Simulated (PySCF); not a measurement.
Excitations are Tamm–Dancoff values on a coarser integration grid. The basis has no diffuse functions, so Rydberg states are missing or too high.

Z-matrix (Å, degrees):
```
Si
H 1 1.4988
Si 1 2.1974 2 105.89
O 3 1.6415 1 128.98 2 -37.66
H 4 0.9634 3 116.39 1 22.03
H 3 1.4828 4 104.25 5 179.59
Si 1 2.3376 2 111.74 3 107.58
H 7 1.4874 1 114.88 2 -29.27
H 7 1.4881 8 107.37 1 -123.08
H 7 1.4891 8 108.73 9 -116.04
```
Charge 0, multiplicity 1.

Task: Give the T1 excitation (TDA), total energy, dipole moment, S1 excitation (TDA) and brightest of the four lowest singlets (TDA) at the level r2SCAN-D4/def2-TZVP (PySCF).

Result: 
- T1 excitation (TDA) = 1.80 eV
- total energy = -947.2411 Ha
- dipole moment = 1.80 D
- S1 excitation (TDA) = 4.17 eV
- brightest of the four lowest singlets (TDA) = 4.25 eV
